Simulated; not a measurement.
Lr XCVIII, 6 electrons, occupied as [He] 2s2 2p2 (the NIST ground configuration).

All-electron calculation, scalar-relativistic Kohn-Sham, LB94 model potential, spin-polarised, spherical densities, finite nucleus; open shells are filled with parallel spins first (spin-orbit coupling, left out, can overturn this in heavy ions); Fermi nuclear charge, rms radius 5.95 fm (estimated from 0.836 A^(1/3) + 0.57 fm). Program: a radial shooting solver on a logarithmic mesh with Libxc functionals.

Energy parts (hartree):
part                   energy
kinetic            26239.0860
electron-nucleus  -45184.5233
Hartree              553.8236
(The LB94 potential has no energy functional, so no total or exchange-correlation energy is given.)

Orbitals (lengths in bohr, moments of r in powers of bohr):
orbital	occ.	eigenvalue (hartree)	<1/r>	<r>	<r^2>
1s down	1	-6165.326	153.5	0.01138	0.0001852
1s up	1	-6164.690	153.5	0.01138	0.0001853
2s up	1	-1556.062	37.21	0.04671	0.002606
2s down	1	-1552.450	37.19	0.04673	0.002609
2p up	2	-1327.787	28.88	0.04468	0.002443
2p down	0	-1324.367	28.88	0.04469	0.002445
3s up	0	-649.8954	14.90	0.1124	0.01449
3s down	0	-648.6406	14.87	0.1126	0.01453
3p up	0	-583.2472	12.52	0.1152	0.01539
3p down	0	-582.1273	12.51	0.1153	0.01544

The highest occupied level is 2p up at -36131 eV. Summed over all electrons, <r^2> = 0.01047 bohr^2, which gives a Langevin (diamagnetic) susceptibility term of -0.00829 x 10^-6 cm^3/mol. The density falls to 0.001 e/bohr^3 at r = 0.21 bohr. The electron density at the nucleus is 1.722e+07 e/bohr^3 (large components only). The spin density at the nucleus is -234 e/bohr^3 (1s -1076, 2s 842). Spin moment in Bohr magnetons: 2. For comparison, the ionisation energy in NIST's Atomic Spectra Database is 41600 eV (theoretical). In exact Kohn-Sham theory the highest level is minus the ionisation energy, but local and semilocal functionals leave it too shallow, through self-interaction and a potential that decays too fast; potentials with the right tail come closer.

Timing: the run behind this took 0.14 s of wall time on one thread (processor not recorded).
